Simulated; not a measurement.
**Which is lower?**

The two ends of one reaction step of C3H7ClMg, singlet (PBE0-D4/def2-TZVP).

A:

Mg1  (-0.750, -0.009, 1.974)
C2  (0.204, 0.347, 0.136)
C3  (-0.779, 0.649, -0.992)
C4  (1.153, -0.781, -0.263)
H5  (0.623, -1.726, -0.423)
Cl6  (-1.746, -0.385, 3.896)
H7  (0.810, 1.250, 0.301)
H8  (-1.439, -0.201, -1.200)
H9  (-0.252, 0.868, -1.932)
H10  (-1.419, 1.510, -0.777)
H11  (1.928, -0.968, 0.486)
H12  (1.669, -0.552, -1.207)
(Å)

B:

Mg1  (-0.131, -1.245, 1.651)
C2  (0.409, 0.670, -0.275)
C3  (-0.851, 0.866, -1.038)
C4  (1.206, -0.402, -0.355)
H5  (0.462, -2.839, 1.591)
Cl6  (-1.391, 0.338, 2.570)
H7  (0.691, 1.482, 0.392)
H8  (-1.090, 0.005, -1.664)
H9  (-0.758, 1.746, -1.681)
H10  (-1.681, 1.061, -0.353)
H11  (2.146, -0.452, 0.186)
H12  (0.987, -1.230, -1.023)
(Å)

Computed with an electronic-structure code (basis: def2-TZVPP); correlated methods freeze the cores. The outer core shell of Li, Na, Mg and K is correlated. The def2 sets are not built for correlating such inner shells, so the correlated values are less sure here. B3LYP uses VWN-RPA correlation.

Task: Which structure is lower at CCSD(T), and by how much? (An estimate is asked for; the value comes from the calculation.)

Result: By the calculation: A, by 11.47 kcal/mol (electronic energy, against the other). By their contacts, A is C₃H₇ClMg ([CH3][CH]([CH3])[Mg][Cl]) and B is C₃H₇ClMg ([CH3][CH][CH2][MgH][Cl]).

All methods give the same order:

```
      method  E(B) − E(A) (kcal/mol)
       SPW92                   15.00
      PBE-D4                   12.01
     BLYP-D4                    8.11
   r2SCAN-D4                   10.49
      B97M-V                    6.40
     PBE0-D4                   12.84
    B3LYP-D4                    9.16
  r2SCAN0-D4                   11.71
    BHLYP-D4                    9.42
CAM-B3LYP-D4                   10.26
     wB97X-V                   11.57
     wB97M-V                   10.71
      B2PLYP                   11.60
    PBE-QIDH                   14.44
  RPA on PBE                   11.49
          HF                    5.75
         MP2                   14.16
        CCSD                   11.47
     CCSD(T)                   11.47
```

T1 diagnostic: at most 0.010.

Labels in which every atom is bracketed show which atoms are joined, not bond orders.

For scale, one of the runs: CCSD(T)/def2-TZVPP, 265 basis functions (an equivalent command: `dft run in.yaml --threads 8`). Hardware: 8 CPU threads, shared host. Wall time 63 s; peak host memory 7.1 GiB.
